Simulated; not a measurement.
Coupled-cluster diagnostics for NbB7.

Geometry of the singlet (PBE-D4/def2-SVP):

```xyz
8

Nb    1.810    0.463    0.949
B     0.624   -0.524   -0.519
B     0.067    1.202    1.524
B    -0.953   -1.250   -0.048
B    -0.599   -1.153   -1.567
B     0.001    1.240   -0.133
B    -0.277   -0.373    1.156
B    -0.673    0.395   -1.361
```

In the def2 sets Nb takes a core potential; there is no spin–orbit coupling. Correlated methods freeze 7 core orbitals; core or outer-core shells of Nb are correlated, in sets that lack core-valence functions. Another isomer (singlet) lies 0.99 eV lower at PBE0-D4/def2-TZVP; other spin states weren't run for this one.

(1) Estimate the CCSD(T) correlation energy, the shares of MP2 and (T), T1 and the reference's ⟨S²⟩ for: charge 0, singlet, own geometry in def2-SVP; and the rough time on 2 threads of AMD EPYC 7R13 on a shared host and a share (18 GiB) of an NVIDIA H100 80GB HBM3.

## Answers

(1) 
```csv
state,basis,correlation (eV),MP2 share (%),(T) share (%),T1,⟨S²⟩ (pure),wall time,remarks
"charge 0, singlet, own geometry",def2-SVP,-27.471,95.2,8.3,0.047,0.00 (0.00),6 s,restricted SCF unstable
```
Customary marks for T1 are 0.02 (closed shells), 0.045 (open shells) and about 0.05 (3d metals). T1 exceeds 0.02 in 1 of 1 rows and 0.045 in 1; the higher it lies, the less the single-reference result can be trusted.
